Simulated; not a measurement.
Species: He. Configuration: [He]. Calculated with a radial shooting solver on a logarithmic mesh with Libxc functionals: scalar-relativistic Kohn-Sham, LB94 model potential, spin-polarised, spherical densities, finite nucleus; Gaussian nuclear charge, rms radius 1.6755 fm.

Normalised radial functions P(r) = r R(r), r in bohr:

r	1s	2s
0.02785	0.1261	0.0299
0.03429	0.1533	0.0363
0.04222	0.1858	0.0440
0.05198	0.2244	0.0531
0.06399	0.2697	0.0638
0.07942	0.3246	0.0768
0.09779	0.3855	0.0911
0.1204	0.4539	0.1071
0.1482	0.5292	0.1246
0.1825	0.6095	0.1431
0.2247	0.6917	0.1615
0.2767	0.7713	0.1786
0.3406	0.8419	0.1923
0.4194	0.8960	0.2001
0.5163	0.9255	0.1989
0.6357	0.9230	0.1853
0.789	0.8807	0.1545
0.9714	0.8007	0.1057
1.196	0.6866	0.0367
1.473	0.5487	-0.0517
1.813	0.4026	-0.1547
2.232	0.2659	-0.2624
2.748	0.1543	-0.3598
3.384	0.0763	-0.4289
4.166	0.0311	-0.4541
5.13	0.0100	-0.4287
6.366	0.0022	-0.3552
7.838	0.0004	-0.2579
9.651	0.0000	-0.1593
11.88	0.0000	-0.0808
14.63	0.0000	-0.0322
18.01	0.0000	-0.0095

1s: eigenvalue -23.161 eV, 0 radial nodes, <r> = 0.930 bohr, 90 % of the charge inside 1.70 bohr. 2s (empty): eigenvalue -3.120 eV, 1 radial node at r = 1.31 bohr, <r> = 5.19 bohr, 90 % of the charge inside 8.15 bohr.

The calculation behind this took 3.8 s on one thread (processor not recorded).
